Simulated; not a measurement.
def2 core potentials replace the inner electrons of In.

In7P7H20 rod of 2 cages (charge 0, multiplicity 1)

The numbers are results of an electronic-structure code with PBE-D3(BJ)/def2-SVP, not measurements.

```yaml
HOMO: -5.62 eV
dipole_moment: 10.97 D
LUMO: -2.15 eV
HOMO–LUMO gap: 3.47 eV
vertical ionisation energy (Delta-SCF): 7.41 eV
total_energy: -3730.7775 Ha
cost: very roughly 50 core-minutes
```

```xyz
34

In     2.2090    -0.8788    -0.8652
P      0.6333    -2.2043     0.6457
P      0.6349     0.6288    -2.1967
P      3.5376     0.7918     0.7900
In    -0.7981    -3.9574    -0.8127
In    -0.8143    -0.8061    -3.9551
In    -0.8721    -0.8730     2.2220
In    -0.8750     2.2037    -0.8685
In     2.4599     2.4606     2.4569
P     -2.1134    -2.1149    -2.1100
P     -2.2027     0.6309     0.6438
P      0.7950     0.7939     3.5412
P      0.7903     3.5356     0.7892
In    -3.9569    -0.7988    -0.8152
H      3.4968    -1.7063    -1.6864
H      1.5047    -2.9405     1.5153
H      1.5069     1.5013    -2.9289
H      4.4972     0.0527     1.5563
H      4.4819     1.5635     0.0371
H      0.3986    -4.6889    -1.8463
H     -1.8233    -4.7327     0.3628
H      0.3672    -1.8325    -4.7199
H     -1.8449     0.3867    -4.6969
H     -1.6924    -1.6934     3.5149
H     -1.7015     3.4896    -1.6934
H      3.4601     3.4619     3.4538
H     -2.9437    -2.9462    -2.9378
H     -2.9377     1.5044     1.5122
H      0.0519     1.5644     4.4942
H      1.5674     0.0499     4.4920
H      0.0467     4.4912     1.5560
H      1.5597     4.4837     0.0387
H     -4.6843     0.3992    -1.8503
H     -4.7367    -1.8220     0.3590
```
